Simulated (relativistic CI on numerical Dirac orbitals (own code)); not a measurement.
Radial parameters of Sg LXXI

These numbers are calculated, not measured: Dirac-Coulomb-Breit CI, separate exchange-only KLI orbitals for each configuration, model QED (radiative potential, 1s self-energy scaled to tabulated hydrogen-like ionisation energies), unscaled Slater integrals (own radial code, finite nucleus).

Slater integrals F^k, G^k are unscaled and averaged over j, outside the closed core [Ar] 3d10; ζ comes from projecting the Hamiltonian with its Breit term on Σ l·s of the shell.

- 4s2.4p5.4d: ζ(4p) = 3.6103e+06, F^2(4p,4d) = 397330, G^1(4p,4d) = 484180, G^3(4p,4d) = 310900, ζ(4d) = 404820 cm⁻¹; <r>(4p) = 0.247, <r^2>(4p) = 0.06961, <r>(4d) = 0.2476, <r^2>(4d) = 0.07035 (bohr units).
- 4s2.4p5.4f: ζ(4p) = 3.6042e+06, F^2(4p,4f) = 410020, G^2(4p,4f) = 303250, G^4(4p,4f) = 227880, ζ(4f) = 90549 cm⁻¹; <r>(4p) = 0.2471, <r^2>(4p) = 0.06967, <r>(4f) = 0.225, <r^2>(4f) = 0.05687 (bohr units).
- 4s.4p6.4d: G^2(4s,4d) = 397790, ζ(4d) = 406030 cm⁻¹; <r>(4s) = 0.2329, <r^2>(4s) = 0.06135, <r>(4d) = 0.2476, <r^2>(4d) = 0.07034 (bohr units).

Averages of the first 10 configurations, taken without configuration mixing, which lowers the lowest level and can move excited configurations by several eV; other configurations of the list can lie among them:

```csv
Configuration,Parity,States,Average energy above the lowest level (eV)
4s2.4p6,even,1,0.3
4s2.4p5.4d,odd,60,581.9
4s2.4p5.4f,even,84,979.5
4s.4p6.4d,even,20,1250.0
4s.4p6.4f,odd,28,1647.7
4s2.4p5.5s,odd,12,1952.3
4p6.4d.4f,odd,140,2901.6
4p6.4d2,even,45,2507.7
4p5.4d3,odd,720,3084.6
4p5.4d2.4f,even,3780,3474.5
```

Run time: the run behind this took 0.91 s on one thread of Intel Xeon 6975P-C (Granite Rapids). The host was shared, so the time is rough.
